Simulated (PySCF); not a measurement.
Core-level binding energies of `[SiH3][CH2][GeH2][CH]1CC1`

C₄H₁₂GeSi.
Z-matrix (Å and degrees, PBE0-D3(BJ)/def2-SVP geometry), rows numbered from 1:
```
Si
C   1  1.8795
Ge  2  1.9619  1  114.21
C   3  1.9388  2  110.48  1    50.68
C   4  1.5080  3  119.59  2   -84.47
C   5  1.4946  4   60.22  3  -110.23
H   1  1.4969  2  110.63  3    52.02
H   1  1.4972  2  111.17  3   172.01
H   1  1.4950  2  110.71  3   -67.90
H   2  1.1025  1  109.49  3  -121.88
H   2  1.1028  1  108.96  3   121.52
H   3  1.5459  2  109.29  1   -66.96
H   3  1.5446  2  109.63  1   173.71
H   4  1.0957  3  114.77  2    59.51
H   5  1.0950  4  118.55  6   107.88
H   5  1.0935  4  117.85  6  -108.59
H   6  1.0947  4  118.52  5  -108.01
H   6  1.0935  4  117.77  5   108.38
```

Computed, not measured: PySCF, delta-SCF UKS SCAN, pcX-2 on the ionised atom, pcseg-1 elsewhere, spin-free X2C. Binding energies are ΔSCF values: E(core-ionised, relaxed orbitals) − E(ground state) at a fixed geometry, referred to the vacuum level.

Problem. What binding energy does each computed site have?

Solution. 
```json
{"atom(s)": "Si1", "bonded to": "C and 3 H", "level": "Si 2p3/2", "binding energy (eV)": "106.45", "2p1/2 (eV)": "107.08", "above the level's lowest (eV)": "0.00", "count": "1"}
{"atom(s)": "Si1", "bonded to": "C and 3 H", "level": "Si 1s", "binding energy (eV)": "1846.23", "2p1/2 (eV)": "–", "above the level's lowest (eV)": "0.00", "count": "1"}
{"atom(s)": "C2", "bonded to": "2 H, Ge and Si", "level": "C 1s", "binding energy (eV)": "289.77", "2p1/2 (eV)": "–", "above the level's lowest (eV)": "0.00", "count": "1"}
{"atom(s)": "C4", "bonded to": "2 C, H and Ge", "level": "C 1s", "binding energy (eV)": "290.13", "2p1/2 (eV)": "–", "above the level's lowest (eV)": "+0.36", "count": "1"}
{"atom(s)": "C5/C6", "bonded to": "2 C and 2 H", "level": "C 1s", "binding energy (eV)": "290.52", "2p1/2 (eV)": "–", "above the level's lowest (eV)": "+0.75", "count": "2"}
```

The listed C 1s values span 0.75 eV, from C2 (bonded to 2 H, Ge and Si) to C5/C6 (bonded to 2 C and 2 H). Summing the Pauling electronegativity differences to the bonded atoms, each weighted by its formal bond order, gives -1.89 for the lowest site and -0.70 for the highest; no listed site has a larger sum than the highest.

Problem. Express the binding energy of Si 2p3/2 of Si1 in atomic units and per mole.

Solution. 106.45 eV = 3.9120 Eh = 10271 kJ/mol.

Problem. What is the longest wavelength that can ionise Si 2p3/2 of Si1 vertically?

Solution. λ = hc/E = 12398.42 eV Å / 106.45 eV = 116.472 Å.

One atom of each set of topologically equivalent atoms was ionised and stands for the set; in this conformer not all members are related by symmetry, and their own values weren't computed. The 2p values aren't plain energy differences: one relaxed spin-free 2p hole is combined with a matrix within the shell (ground-state 2p orbital-energy differences and spin–orbit coupling). 2p3/2, the mean of its two sublevels, lies a third of the splitting below the shell's mean and 2p1/2 two thirds above it; the statistical areas are 2:1. 2p1/2 minus 2p3/2 (ligand field included): Si 0.62 eV. No level of germanium is listed. The structure is a single PBE0-D3(BJ)/def2-SVP conformer in the gas phase; no vibrational or solvent corrections.

Cost: the PySCF run behind this (18 atoms in its input) took 63 s (wall time) on one thread of Arm Neoverse V2, with a peak memory of 0.76 GiB. The host was shared with other jobs.
